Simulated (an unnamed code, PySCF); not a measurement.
Process, species as SMILES: N[Si](N)(N)O + 4 [H][H] (H2) → 3 N (NH3) + O (H2O) + [SiH4] (SiH4)
Structures are relaxed separately at B3LYP-D3(BJ)/def2-TZVP in the unnamed code, one conformer each, not searched for the lowest.
Geometry of the first species:
```
Si
O 1 1.6556
H 2 0.9599 1 115.49
N 1 1.7090 2 101.04 3 169.86
H 4 1.0056 1 121.94 2 179.50
H 4 1.0062 5 112.52 1 -155.51
N 1 1.7095 2 120.50 3 -74.53
H 7 1.0067 1 121.35 2 77.45
H 7 1.0067 8 112.13 1 152.21
N 1 1.7238 2 105.23 3 40.97
H 10 1.0082 1 119.44 2 -172.25
H 10 1.0082 11 110.65 1 144.93
```

Property: energy of full hydrogenation (enthalpy at 298 K, with B3LYP-D3(BJ) rigid-rotor harmonic-oscillator terms from PySCF), in eV. Cores are frozen in the correlated levels unless marked. Spin-orbit coupling is left out. No relativistic terms. Basis-set limits of correlation are two-point, X^-3; Hartree-Fock from the larger set.

CCSD(T)/CBS(cc-pV(T+d)Z,cc-pV(Q+d)Z) (unnamed code) gives 2.82 eV.

Q: Another calculation gave 2.63 eV. Which level was it?
A) B3LYP/def2-TZVPD (unnamed code)
B) LC-wPBE/def2-TZVPD (unnamed code)
C) B2PLYP/def2-TZVPD (unnamed code)
D) r2SCANh/def2-TZVPD (unnamed code)

A: C, B2PLYP/def2-TZVPD (unnamed code). The others give 2.36 (B3LYP), 2.76 (r2SCANh), 2.49 (LC-wPBE) eV.
